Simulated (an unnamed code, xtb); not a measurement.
GFN2-xTB against r2SCAN for C3H3 (SMILES [CH]1C=C1), multiplicity 2. Each level is taken at its own relaxed geometries (xtb for GFN2-xTB; the unnamed code for the rest; where no basis is named, def2-TZVP; DFT functionals carry a dispersion term only where D3 is named).

The structure compared is the lowest at r2SCAN among those that both levels reach and that pass the checks made (modes over 15 cm⁻¹, clear bonding, no singlet with degenerate open orbitals and, where defined, T1 under 0.022 for singlets or 0.03 for open shells and <S²> within 0.1 of the pure value). Its geometry at r2SCAN:

```xyz
6

C      0.7641    -0.0094     0.0210
C     -0.4344     0.7512     0.3466
C     -0.3651    -0.6705     0.0385
H      1.8324    -0.0201    -0.1201
H     -0.9149     1.5577    -0.2081
H     -0.8820    -1.6089    -0.0780
```
Charge 0, spin multiplicity 2.

```csv
quantity,GFN2-xTB,r2SCAN,GFN2-xTB − r2SCAN
shortest C–C bond (Å),1.322,1.309,+0.013
longest C–C bond (Å),1.467,1.456,+0.010
mean C–H bond (Å),1.068,1.082,-0.014
highest mode (cm⁻¹),3229,3283,-54
harmonic zero-point energy (kcal/mol),25.91,26.45,-0.54
```

The ab initio and DFT runs are unrestricted. Only some starts were tried; other isomers or loose complexes may lie lower. Modes are matched by rank, not by symmetry. 

r2SCAN is itself an approximate functional, so these are differences between two approximations. Differences are taken before rounding.
Like structures have the same bonds, angles within 12° and torsions within 30°; open shells and d-metal species must also agree within 0.045 Å and 12 % in the top mode, and such a diatomic may not be both longer by over 0.015 Å and stiffer by over 3 % at one level, to screen out the grossest mismatches of electronic state.
GFN2-xTB: This xTB method has no spin polarisation; the multiplicity only sets the occupations.
Bonds are judged by distance (1.2 times the sum of covalent radii, 1.32 for bridging hydrogen, 1.5 where pieces are held stiffly; atoms across a flat four-ring of two O, N, S or halogen bridges, and doubly bridged s-block atoms, are not joined).
